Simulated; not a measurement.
Coupled-cluster diagnostics for [FeCp(C6H5CCH)]+ (C₁₃H₁₁Fe⁺).

Geometry of the singlet (r2SCAN-D4/def2-SVP):

```xyz
25

Fe   -0.0730   -0.2286   -0.3516
C    -0.2057   -2.0794   -1.2337
C    -1.0368   -2.0191   -0.0719
C    -0.2053   -1.7158    1.0514
C     1.1395   -1.5895    0.5841
C     1.1395   -1.8143   -0.8284
H    -0.5424   -2.2694   -2.2538
H    -2.1193   -2.1529   -0.0506
H    -0.5410   -1.5675    2.0790
H     2.0065   -1.3318    1.1944
H     2.0090   -1.7657   -1.4855
C     0.0635    1.5096    0.8074
C     0.4227    1.6672    2.1752
C     0.7246    1.8270    3.3422
C     1.0670    1.5029   -0.2139
C     0.7162    1.2644   -1.5638
C    -0.6339    1.0169   -1.9197
C    -1.6370    1.0195   -0.9176
C    -1.2955    1.2571    0.4346
H     0.9919    1.9810    4.3744
H     2.1154    1.6121    0.0734
H     1.5022    1.1902   -2.3196
H    -0.8893    0.7546   -2.9492
H    -2.6658    0.7547   -1.1748
H    -2.0530    1.1767    1.2178
```

Correlated methods freeze 18 core orbitals; core or outer-core shells of Fe are correlated, in sets that lack core-valence functions.

Q: Estimate the CCSD(T) correlation energy, the shares of MP2 and (T), T1 and the reference's ⟨S²⟩ for: charge 1, singlet, own geometry in def2-SVP; and the rough time on 2 threads of AMD EPYC 7R13 on a shared host and a share (18 GiB) of an NVIDIA H100 80GB HBM3.

A: 
| state | basis | correlation (eV) | MP2 share (%) | (T) share (%) | T1 | ⟨S²⟩ (pure) | wall time | remarks |
| --- | --- | --- | --- | --- | --- | --- | --- | --- |
| charge 1, singlet, own geometry | def2-SVP | -64.873 | 93.6 | 5.4 | 0.046 | 0.00 (0.00) | 20 s | flagged by the program, restricted SCF unstable |
Customary marks for T1 are 0.02 (closed shells), 0.045 (open shells) and about 0.05 (3d metals). T1 exceeds 0.02 in 1 of 1 rows and 0.045 in 1; the higher it lies, the less the single-reference result can be trusted.
